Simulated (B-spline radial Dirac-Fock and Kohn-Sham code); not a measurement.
## Es⁴⁸⁺: scattering cross sections and density moments

System: einsteinium as Es⁴⁸⁺ in the configuration [Kr] 4d10 4f5.

The run's input, task.json:

```json
{"items": [{
  "Z": 99,
  "q": 48,
  "cfg": [[1, 0, 2], [2, 0, 2], [2, 1, 6], [3, 0, 2], [3, 1, 6], [3, 2, 10], [4, 0, 2], [4, 1, 6], [4, 2, 10], [4, 3, 5]],
  "A": 252,
  "rrms": 5.8505,
  "do": ["scatter"],
  "s": [0.0, 0.06, 0.08, 0.09, 0.11, 0.13, 0.15, 0.18, 0.21, 0.25, 0.3, 0.35, 0.42, 0.5, 0.59, 0.71, 0.84, 1.0, 1.18, 1.41, 1.67, 1.98, 2.36],
  "pz": [0, 0.1, 0.15, 0.21, 0.31, 0.44, 0.64, 0.94, 1.4, 2.0, 2.9, 4.2, 6.0, 8.8, 13.0, 18.0, 27.0, 39.0, 57.0, 82.0, 120.0],
  "hv_scatter": [1000, 2000, 10000, 17479.3, 50000, 100000, 200000, 500000]
}]}
```

Command: `python xray_run.py task.json out`

The computed values come from a radial finite-basis atomic code: Dirac-Fock orbitals of the configuration average with a finite nucleus.

- Sum of ⟨r⟩: 9.336 bohr
- Sum of ⟨r²⟩: 2.536 bohr²
- Sum of ⟨1/r⟩: 821.76 per bohr
- Langevin diamagnetic susceptibility: -2.01 × 10⁻⁶ cm³/mol
- Lamb shielding (α²/3)Σ⟨1/r⟩: 14590 ppm

Coherent scattering is the Thomson cross section weighted by f₀², without anomalous dispersion; incoherent scattering is Klein-Nishina weighted by S. The Lamb formula is the non-relativistic shielding expression. Electron correlation is left out. A dash stands where the photon energy is too low for the impulse approximation behind that column.

```csv
hν (keV),coherent (b),incoherent (b),incoherent per electron (b)
1,1726,–,–
2,1714,–,–
10,1391,–,–
17.4793,984.2,5.554,0.109
50,293.4,14.01,0.275
100,102.5,17.48,0.343
200,32.08,17.47,0.343
500,6.168,13.90,0.273
```

Incoherent scattering overtakes coherent scattering between 200 and 500 keV.
